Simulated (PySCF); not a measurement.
# NQR parameters of W(CO)6 ([O+]#[C-]->[W](<-[C-]#[O+])(<-[C-]#[O+])(<-[C-]#[O+])(<-[C-]#[O+])<-[C-]#[O+], C$_{6}$O$_{6}$W)

Geometry:
```tsv
atom	x (Å)	y (Å)	z (Å)
W1	0.001	0.000	0.000
C2	-0.010	-0.003	2.010
O3	-0.018	-0.005	3.147
C4	0.010	0.004	-2.011
O5	0.016	0.008	-3.147
C6	2.011	0.008	0.006
O7	3.148	0.014	0.008
C8	-2.010	-0.009	-0.008
O9	-3.147	-0.015	-0.012
C10	-0.010	2.010	0.003
O11	-0.017	3.147	0.006
C12	0.011	-2.010	-0.001
O13	0.016	-3.147	0.000
```

Level of theory for the field gradients with picture change: PBE0/pcSseg-1 (x2c-TZVPall-2c with s functions decontracted on W), spin–orbit X2C-1e with SNSO screening, IEF-PCM dichloromethane, finite nuclei, GFN2-xTB geometry (PySCF 2.14.0). The geometry comes from tight binding, so the shape of the complex may be an artefact.

Quadrupole moments (barn): 17O -0.02558.

Q: Give Vzz, the asymmetry η and eQq/h.

A: 
| nucleus | atoms | Vzz (au) | η | eQq/h (MHz) |
| --- | --- | --- | --- | --- |
| 17O | O3/O5/O7/O9/O11/O13 | -0.251 | 0.00 | 1.51 |

Time and hardware: the PySCF run behind this (13 atoms in its input) needed 8.4 min of wall time on one thread of Intel Xeon 6975P-C, with a peak memory of 2.6 GiB. The host was shared with other jobs.
